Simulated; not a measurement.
`[AlH2][O]C=S` + CH₃NH₂ → `C[NH][AlH2]` + `OC=S` at 400 K and 1 bar (ligand exchange at the Al–O bond).

Gas-phase electronic energies from the program, PBE0-D4/def2-TZVP geometries. CBS: MP2 limit from def2 TZ/QZ plus the TZ coupled-cluster correction, frozen cores. This one scheme is used for every species. One conformer a species, not always the lowest.

```csv
species,CCSD(T)/CBS energy (Eh),H − E (kJ/mol),S (J/(mol·K))
`[AlH2][O]C=S`,-754.82851,117.7,350.3
CH₃NH₂,-95.75281,185.4,256.0
`C[NH][AlH2]`,-338.38977,203.1,318.3
`OC=S`,-512.17609,99.5,276.2
```

H − E and S are ideal-gas, rigid-rotor, harmonic terms from PBE0-D4/def2-TZVP, for one conformer and one mirror image of each species. 1 Eh = 2625.50 kJ/mol, R = 8.31446 J/(mol·K).

Q: By hand: ΔE, ΔH, ΔS and ΔG.

A: ΔE = (-338.38977) + (-512.17609) − (-754.82851) − (-95.75281) = 0.01546 Eh = 40.6 kJ/mol. Δ(H − E) = 203.1 + 99.5 − 117.7 − 185.4 = -0.5, so ΔH = 40.1 kJ/mol. ΔS = 318.3 + 276.2 − 350.3 − 256.0 = -11.8 J/(mol·K). ΔG = 40.1 − 400 × (-11.8)/1000 = 44.8 kJ/mol.

Q: By hand: the equilibrium constant, and the temperature at which ΔG would vanish if ΔH and ΔS stayed fixed.

A: log₁₀ K = −ΔG/(RT ln 10) = -5.9. ΔH and −TΔS have one sign here, so there is no such temperature.

The number of gas molecules stays the same, so ΔS is small and ΔH decides. A doubt of 5 kJ/mol in ΔE shifts log₁₀ K by 0.7 here. Other conformers and mirror images would add mixing entropy, several J/(mol·K) or more a flexible species. These are equilibria of isolated gas molecules and say nothing of rates. Largest T1 diagnostic: 0.018 (customary marks: 0.02 for closed shells, 0.045 for open ones).

ΔS is within the doubt of such terms, so its sign, and with it that verdict, could turn.

Wall times of runs on species here (5 to 9 atoms): PBE0-D4/def2-TZVP relaxation (4 runs), 4.4 to 17 s each; PBE0-D4/def2-TZVP vibrational analysis (4 runs), 22 to 86 s each. They ran on 2 threads of AMD EPYC 9R45 or Intel Xeon Platinum 8259CL (where recorded). Some hosts were shared, and the program was a development build.
